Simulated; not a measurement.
Reactions of `C[SiH2][AlH][F]`.

Computed with an electronic-structure code on PBE0-D4/def2-TZVP structures; ΔE is electronic, products minus reactants. CBS: MP2 limit from def2 TZ/QZ plus the TZ coupled-cluster correction, frozen cores. This one scheme is used for every species. Double bonds are as drawn, so ΔE can hold a change between cis and trans. Elements past krypton have def2 core potentials. For Ge, Mg, Sn, Te outer-core shells are correlated without core-valence functions, which leaves a few kJ/mol of doubt a bond. Scalar relativity is left out up to krypton. Each species was taken in one conformer, which may not be the lowest. Close contacts that the SMILES don't draw, and that count in the energies: Cl···B 2.39 Å in `CBC(F)Cl`.

(1) Order these by ΔE at CCSD(T)/CBS, lowest first. (Best estimate.)
A. `C[SiH2][AlH][F]` + `C/C(Cl)=C/CO` → `C[SiH2][AlH][CH2]O` + `C/C(Cl)=C/F`
B. `C[SiH2][AlH][F]` + `CBC(F)Cl` → `C[BH][AlH][SiH2]C` + `FC(F)Cl`
C. `C[SiH2][AlH][F]` + `[NH2][SnH3]` → `C[SiH2][NH][SnH3]` + `[F][AlH2]`
D. `C[SiH2][AlH][F]` + `[OH][GeH3]` → `C[SiH2][O][GeH3]` + `[F][AlH2]`
E. `C[SiH2][AlH][F]` + `[CH3][SnH2][C]#N` → `[CH3][AlH][SiH2]C` + `N#[C][SnH2][F]`
F. `C[SiH2][AlH][F]` + `[SiH3][O][Mg][SH]` → `C[SiH2][Al]([F])[SiH3]` + `[OH][Mg][SH]`
G. `C[SiH2][AlH][F]` + `OB[TeH]` → `O[BH][AlH][F]` + `C[SiH2][TeH]`

Largest T1 diagnostic: 0.014, for `N#[C][SnH2][F]`.

Answers

(1) D (-111.5 kJ/mol), C (-66.3 kJ/mol), G (+22.3 kJ/mol), F (+114.7 kJ/mol), E (+140.1 kJ/mol), A (+277.3 kJ/mol), B (+288.9 kJ/mol).

Wall-clock times of runs on species here (4 to 15 atoms): PBE0-D4/def2-TZVP relaxation (21 runs), 1.4 s to 2.2 min each on 2 to 4 threads, plus one NVIDIA H100 GPU for 2 of the runs; PBE0-D4/def2-TZVP vibrational analysis (14 runs), 3 s to 2.8 min each on 2 to 4 threads. They ran on various AMD EPYC, Arm Neoverse and Intel Xeon processors (where recorded). Some hosts and some GPUs were shared, so the times are rough. The program was a development build.
